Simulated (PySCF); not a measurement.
Caution: the restricted solution is unstable towards spin-unrestricted or complex orbitals, so a lower solution exists.

The numbers are results of PBE0-D3(BJ)/def2-TZVP in PySCF, not measurements.

```python
import json, numpy as np
from pyscf import gto, dft
from fastk import lowrank_exchange
atoms = """
Al    -0.622310     0.072683     0.157366
Si     1.418001    -1.014365     1.005349
Cl     1.637890     0.094965    -0.873168
H     -0.900444     1.579152     0.574549
H     -1.533138    -0.732435    -0.864096
"""
def scf(charge, spin, dm0=None):
    mol = gto.M(atom=atoms, basis='def2-tzvp', ecp={}, charge=charge, spin=spin, verbose=4, max_memory=1680)
    mf = dft.KS(mol, xc='pbe0').density_fit(auxbasis="def2-universal-jkfit")
    mf.disp = 'd3bj'
    mf.grids.level = 3
    mf.conv_tol = 1e-8
    mf.max_cycle = 60
    mf.kernel(dm0)
    if not mf.converged:
        mf = mf.newton().run(mf.mo_coeff, mf.mo_occ).undo_soscf()
    return mf
mf = scf(0, 0)
lowrank_exchange(mf)  # same exchange matrices as the stock routine, built faster for response steps
e, occ = np.ravel(mf.mo_energy), np.ravel(mf.mo_occ)
ev = 27.211386245988
occupied, empty = np.sort(e[occ > 0]) * ev, np.sort(e[occ == 0]) * ev
print("highest occupied levels (eV):", np.round(occupied[-6:], 3))
print("lowest empty levels (eV):", np.round(empty[:6], 3))
res = dict(converged=bool(mf.converged), energy=mf.e_tot, dispersion=float(mf.get_dispersion()) if mf.do_disp() else 0.0, nlc=bool(mf.do_nlc()), nao=mf.mol.nao, cycles=mf.cycles,
           occupied=occupied[-8:].tolist(), empty=empty[:8].tolist(), dipole=mf.dip_moment().tolist(), s2=float(mf.spin_square()[0]),
           mulliken=mf.mulliken_pop(verbose=3)[1].tolist(), meta_lowdin=mf.mulliken_meta(verbose=3)[1].tolist())
mf.grids = dft.gen_grid.Grids(mf.mol).set(level=1).build()  # coarser grid for the response steps
res["stable_to_uks"] = bool(mf.stability(internal=False, external=True, return_status=True)[3])
json.dump(res, open("result.json", "w"))
```

Output (fastk is a local helper that only speeds up exchange builds; the second block of atomic charges is the meta-Löwdin one):

```
nuclear repulsion = 162.20003525953
number of shells = 47
number of NR pGTOs = 205
number of NR cGTOs = 123
basis = def2-tzvp
ecp = {}

******** <class 'pyscf.df.df_jk.DFRKS'> ********
method = DFRKS
initial guess = minao
damping factor = 0
level_shift factor = 0
DIIS = <class 'pyscf.scf.diis.CDIIS'>
diis_start_cycle = 1
diis_space = 8
diis_damp = 0
SCF conv_tol = 1e-08
SCF conv_tol_grad = None
SCF max_cycles = 60
direct_scf = False
XC library pyscf.dft.libxc version 7.1.2
    S. Lehtola, C. Steigemann, M. J. T. Oliveira, and M. A. L. Marques,  SoftwareX 7, 1–5 (2018)
XC functionals = pbe0
    C. Adamo and V. Barone,  J. Chem. Phys. 110, 6158 (1999)
    M. Ernzerhof and G. E. Scuseria,  J. Chem. Phys. 110, 5029 (1999)
radial grids:
    Treutler-Ahlrichs [JCP 102, 346 (1995); DOI:10.1063/1.469408] (M4) radial grids

becke partition: Becke, JCP 88, 2547 (1988); DOI:10.1063/1.454033
grids dens level: 3
symmetrized grids: False
small_rho_cutoff = 0
Initial guess from minao.
tot grids = 76856
******** <class 'pyscf.df.df.DF'> ********
auxbasis = def2-universal-jkfit
Calc dispersion correction with DFTD3.
Parameters: xc=pbe0, version=d3bj, atm=False
init E= -992.93843215733
  HOMO = -0.197056670097474  LUMO = -0.134423098996145  gap/eV = 1.70435
cycle= 1 E= -992.921237924333  delta_E= 0.0172  |g|= 0.252  |ddm|= 1.78
  HOMO = -0.242103995033929  LUMO = -0.153145362206775  gap/eV = 2.42069
cycle= 2 E= -992.910842096953  delta_E= 0.0104  |g|= 0.315  |ddm|= 0.609
  HOMO = -0.222785390767502  LUMO = -0.124826821391753  gap/eV = 2.66559
cycle= 3 E= -992.942009323224  delta_E= -0.0312  |g|= 0.0491  |ddm|= 0.331
  HOMO = -0.223000341497034  LUMO = -0.122748028398743  gap/eV = 2.72800
cycle= 4 E= -992.942588760474  delta_E= -0.000579  |g|= 0.0106  |ddm|= 0.0497
  HOMO = -0.224402064929212  LUMO = -0.124325181741739  gap/eV = 2.72323
cycle= 5 E= -992.942621545195  delta_E= -3.28e-05  |g|= 0.00458  |ddm|= 0.0182
  HOMO = -0.224267265334561  LUMO = -0.123974063519778  gap/eV = 2.72912
cycle= 6 E= -992.94262757579  delta_E= -6.03e-06  |g|= 0.000581  |ddm|= 0.00455
  HOMO = -0.22420011138594  LUMO = -0.123899448351242  gap/eV = 2.72932
cycle= 7 E= -992.942627676754  delta_E= -1.01e-07  |g|= 0.000142  |ddm|= 0.000833
  HOMO = -0.224198378834345  LUMO = -0.123900087938647  gap/eV = 2.72926
cycle= 8 E= -992.942627682777  delta_E= -6.02e-09  |g|= 2.41e-05  |ddm|= 0.000137
  HOMO = -0.224198486838148  LUMO = -0.123900325943413  gap/eV = 2.72925
Extra cycle  E= -992.942627682995  delta_E= -2.18e-10  |g|= 1.53e-05  |ddm|= 4.58e-05
converged SCF energy = -992.942627682995
highest occupied levels (eV): [-11.942 -10.561 -10.075  -9.466  -8.344  -6.101]
lowest empty levels (eV): [-3.371 -1.032 -0.422  0.704  1.372  2.   ]
Calc dispersion correction with DFTD3.
Parameters: xc=pbe0, version=d3bj, atm=False
Dipole moment(X, Y, Z, Debye):  0.48046, -0.74797,  0.99140
 ** Mulliken atomic charges  **
charge of    0Al =      0.29633
charge of    1Si =      0.07818
charge of    2Cl =     -0.16002
charge of    3H =     -0.10724
charge of    4H =     -0.10725
 ** Mulliken atomic charges  **
charge of    0Al =      0.22650
charge of    1Si =      0.20251
charge of    2Cl =     -0.17798
charge of    3H =     -0.12551
charge of    4H =     -0.12552
tot grids = 24024
rhf_real2complex: lowest eigs of H = [0.03401269 0.12613186 0.14183705]
<class 'pyscf.df.df_jk.DFRKS'> wavefunction is stable in the real -> complex stability analysis
rhf_external: lowest eigs of H = [-0.00932852  0.08396157  0.08918962]
<class 'pyscf.df.df_jk.DFRKS'> wavefunction has an RHF/RKS -> UHF/UKS instability
```

Cost: very roughly 22 core-seconds.
